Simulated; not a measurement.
The polonium ion Po5+, configuration [Xe] 4f14 5d10 6s1.

Method: scalar-relativistic Kohn-Sham, MS2 meta-GGA, spin-polarised, spherical densities, finite nucleus; open shells are filled with parallel spins first (spin-orbit coupling, left out, can overturn this in heavy ions); meta-GGA in the generalised Kohn-Sham scheme; Fermi nuclear charge, rms radius 5.5628 fm; computed with a radial shooting solver on a logarithmic mesh with Libxc functionals.

Energy parts (hartree):
total: -22179.5920
kinetic: 25230.6383
electron-nucleus: -55334.3059
Hartree: 8323.8077
exchange-correlation: -399.7320

Orbitals (lengths in bohr, moments of r in powers of bohr; <r^-3> diverges for s and p1/2):
| orbital | occ. | eigenvalue (hartree) | <r^2> | <r^-3> | <r^4> |
|---|---|---|---|---|---|
| 1s up | 1 | -3429.710 | 0.0003355 | - | 3.134e-07 |
| 1s down | 1 | -3429.709 | 0.0003355 | - | 3.134e-07 |
| 2s up | 1 | -621.0979 | 0.005070 | - | 0.00004472 |
| 2s down | 1 | -621.0965 | 0.005070 | - | 0.00004472 |
| 2p up | 3 | -530.0142 | 0.004358 | 32560 | 0.00003777 |
| 2p down | 3 | -530.0129 | 0.004358 | 32560 | 0.00003777 |
| 3s up | 1 | -152.4773 | 0.03253 | - | 0.001594 |
| 3s down | 1 | -152.4760 | 0.03253 | - | 0.001594 |
| 3p up | 3 | -126.4748 | 0.03393 | 7623 | 0.001803 |
| 3p down | 3 | -126.4736 | 0.03393 | 7622 | 0.001803 |
| 3d up | 5 | -100.7564 | 0.02816 | 910.3 | 0.001388 |
| 3d down | 5 | -100.7554 | 0.02816 | 910.3 | 0.001388 |
| 4s up | 1 | -37.14513 | 0.1542 | - | 0.03415 |
| 4s down | 1 | -37.14551 | 0.1542 | - | 0.03414 |
| 4p up | 3 | -28.60873 | 0.1771 | 1897 | 0.04607 |
| 4p down | 3 | -28.60870 | 0.1771 | 1897 | 0.04606 |
| 4d up | 5 | -18.95735 | 0.1976 | 202.2 | 0.06107 |
| 4d down | 5 | -18.95610 | 0.1976 | 202.2 | 0.06107 |
| 4f up | 7 | -8.39602 | 0.2189 | 42.11 | 0.09131 |
| 4f down | 7 | -8.39308 | 0.2188 | 42.12 | 0.09129 |
| 5s up | 1 | -8.35133 | 0.7352 | - | 0.7692 |
| 5s down | 1 | -8.35834 | 0.7363 | - | 0.7705 |
| 5p up | 3 | -5.93845 | 0.9495 | 369.5 | 1.315 |
| 5p down | 3 | -5.94509 | 0.9472 | 369.4 | 1.305 |
| 5d up | 5 | -3.21431 | 1.499 | 28.33 | 3.526 |
| 5d down | 5 | -3.20330 | 1.478 | 28.75 | 3.417 |
| 6s up | 1 | -2.41777 | 3.755 | - | 19.73 |
| 6s down | 0 | -2.35979 | 3.763 | - | 19.86 |
| 6p up | 0 | -1.84845 | 5.214 | 63.02 | 38.12 |
| 6p down | 0 | -1.79269 | 5.264 | 61.81 | 38.91 |
| 7s up | 0 | -1.12566 | 13.72 | - | 253.4 |

The highest occupied level is 6s up at -65.791 eV. Spin moment in Bohr magnetons: 1. The spin density at the nucleus is 523.6 e/bohr^3 (1s 1.8, 2s 1.3, 3s 0.9, 4s 0.8, 5s 8.8, 6s 510.0). The electron density at the nucleus is 3.486e+06 e/bohr^3 (large components only). Summed over all electrons, <r^2> = 32.80 bohr^2, which gives a Langevin (diamagnetic) susceptibility term of -26 x 10^-6 cm^3/mol. The density falls to 0.001 e/bohr^3 at r = 3.04 bohr.

Timing: the calculation behind this needed 0.46 s of wall time on one thread (processor not recorded).
